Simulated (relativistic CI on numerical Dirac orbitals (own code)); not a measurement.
# Calculated levels, Pu LXX

Computed by Dirac-Coulomb-Breit CI, KLI orbitals optimised for each configuration, model QED, unscaled Slater integrals (own radial code, finite nucleus).

Configuration list (outside the closed core [Ne]): 3s2.3p6.3d7, 3s2.3p5.3d8, 3s2.3p4.3d9, 3s.3p6.3d8, 3p6.3d9, 3s.3p5.3d9, 3s2.3p6.3d6.4s, 3s2.3p6.3d6.4p, 3s2.3p4.3d8.4s, 3s2.3p6.3d6.4d, 3s2.3p5.3d7.4s, 3s2.3p4.3d8.4p, 3s2.3p6.3d6.4f, 3s2.3p5.3d7.4p, 3s2.3p6.3d5.4s2, 3s.3p6.3d7.4s. Levels of other configurations are missing.

The lowest level is 3s2.3p6.3d7 4F_9/2, with 53 % of that term; Hund's rules for 3s2.3p6.3d7 give 4F with J = 9/2, in agreement.

```
No.  Configuration  Term     J  E (10³ cm⁻¹)    %           jj configuration (%)
  1    3s2.3p6.3d7    4F   9/2           0.0   53                  3d5/2^3 (100)
  2    3s2.3p6.3d7    2P   3/2         148.5   49                  3d5/2^3 (100)
  3    3s2.3p6.3d7    2D   5/2         238.0   53                   3d5/2^3 (99)
  4    3s2.3p6.3d7    4F   7/2        1703.6   81          3d3/2^3 3d5/2^4 (100)
  5    3s2.3p6.3d7    4F   9/2        1766.2   40          3d3/2^3 3d5/2^4 (100)
  6    3s2.3p6.3d7    4P   3/2        1819.4   38          3d3/2^3 3d5/2^4 (100)
  7    3s2.3p6.3d7    4P   5/2        1846.7   54           3d3/2^3 3d5/2^4 (99)
  8    3s2.3p6.3d7    2P   1/2        1853.1   52          3d3/2^3 3d5/2^4 (100)
  9    3s2.3p6.3d7    2H  11/2        1855.3  100          3d3/2^3 3d5/2^4 (100)
 10    3s2.3p6.3d7    2F   7/2        1949.7   62          3d3/2^3 3d5/2^4 (100)
 11    3s2.3p6.3d7    2F   5/2        1990.3   57           3d3/2^3 3d5/2^4 (99)
 12    3s2.3p6.3d7    2D   3/2        2205.1   89           3d3/2^3 3d5/2^4 (99)
 13    3s2.3p6.3d7    4F   5/2        3479.3   70          3d3/2^2 3d5/2^5 (100)
 14    3s2.3p6.3d7    4P   3/2        3532.3   37          3d3/2^2 3d5/2^5 (100)
 15    3s2.3p6.3d7    2H   9/2        3568.7   55          3d3/2^2 3d5/2^5 (100)
 16    3s2.3p6.3d7    4P   1/2        3592.2   52          3d3/2^2 3d5/2^5 (100)
 17    3s2.3p6.3d7    2G   7/2        3597.2   48           3d3/2^2 3d5/2^5 (99)
 18    3s2.3p6.3d7    2D   5/2        3885.6   63          3d3/2^2 3d5/2^5 (100)
 19    3s2.3p6.3d7    2D   3/2        5328.6   49            3d3/2 3d5/2^6 (100)
 20    3p5.3d8(3F)   4G°  11/2        5529.6   86           3p3/2^3 3d5/2^4 (99)
 21    3p5.3d8(1D)   2D°   5/2        5662.4   55          3p3/2^3 3d5/2^4 (100)
 22    3p5.3d8(1D)   2F°   7/2        5677.7   53          3p3/2^3 3d5/2^4 (100)
 23    3p5.3d8(3F)   4F°   9/2        5737.2   56          3p3/2^3 3d5/2^4 (100)
 24    3p5.3d8(1D)   2P°   1/2        5879.3   55           3p3/2^3 3d5/2^4 (99)
 25    3p5.3d8(3F)   2F°   7/2        6030.8   43           3p3/2^3 3d5/2^4 (99)
 26    3p5.3d8(1S)   2P°   3/2        6046.0   59           3p3/2^3 3d5/2^4 (99)
 27    3p5.3d8(3F)   2D°   5/2        6060.8   57           3p3/2^3 3d5/2^4 (99)
 28    3p5.3d8(1S)   2P°   3/2        6164.5   44           3p3/2^3 3d5/2^4 (98)
 29    3p5.3d8(3F)   4G°   9/2        7316.6   64  3p3/2^3 3d3/2^3 3d5/2^5 (100)
 30    3p5.3d8(3F)   4F°   7/2        7378.7   33  3p3/2^3 3d3/2^3 3d5/2^5 (100)
 31    3p5.3d8(3P)   4P°   5/2        7509.0   49  3p3/2^3 3d3/2^3 3d5/2^5 (100)
 32    3p5.3d8(3F)   2D°   3/2        7515.5   45   3p3/2^3 3d3/2^3 3d5/2^5 (99)
 33    3p5.3d8(3F)   4D°   5/2        7517.3   48  3p3/2^3 3d3/2^3 3d5/2^5 (100)
 34    3p5.3d8(3P)   2S°   1/2        7527.9   36  3p3/2^3 3d3/2^3 3d5/2^5 (100)
 35    3p5.3d8(1G)   2H°  11/2        7534.1   86   3p3/2^3 3d3/2^3 3d5/2^5 (99)
 36    3p5.3d8(1G)   2G°   7/2        7585.7   49  3p3/2^3 3d3/2^3 3d5/2^5 (100)
 37    3p5.3d8(3P)   4D°   5/2        7686.8   35   3p3/2^3 3d3/2^3 3d5/2^5 (98)
 38    3p5.3d8(1G)   2G°   7/2        7724.8   36   3p3/2^3 3d3/2^3 3d5/2^5 (98)
 39    3p5.3d8(3P)   4S°   3/2        7747.6   41   3p3/2^3 3d3/2^3 3d5/2^5 (99)
 40    3p5.3d8(1G)   2G°   9/2        7757.3   64  3p3/2^3 3d3/2^3 3d5/2^5 (100)
 41    3p5.3d8(3P)   2D°   3/2        7862.1   55   3p3/2^3 3d3/2^3 3d5/2^5 (99)
 42    3p5.3d8(1G)   2F°   5/2        7900.9   74  3p3/2^3 3d3/2^3 3d5/2^5 (100)
 43    3p5.3d8(3P)   2P°   1/2        7915.8   65   3p3/2^3 3d3/2^3 3d5/2^5 (99)
 44    3p5.3d8(3F)   4D°   3/2        9252.1   29  3p3/2^3 3d3/2^2 3d5/2^6 (100)
 45    3p5.3d8(3F)   2G°   7/2        9339.8   37   3p3/2^3 3d3/2^2 3d5/2^6 (99)
```

Energies count from the lowest computed level; ° marks odd parity. Percentages are summed over parent terms; the parents shown are those of the largest component, closed shells are left out there. Filled j subshells are mostly left out of the jj labels.

The mean weight of the leading LS term, summed over parents, in these 45 levels is 55 %, and that of the leading jj configuration (from the same eigenvectors) 99 %, so the LS labels are nominal.

At this charge energies of transitions that change n are usually good to better than 1 %, and those within a shell (Δn = 0) to a few per cent.

LS names give the leading component of a level, which can be under half, so a name can repeat, a term be missing and a line seem to break the LS rules.

The run behind this took 2.3 s (wall time) on one thread (processor not recorded).
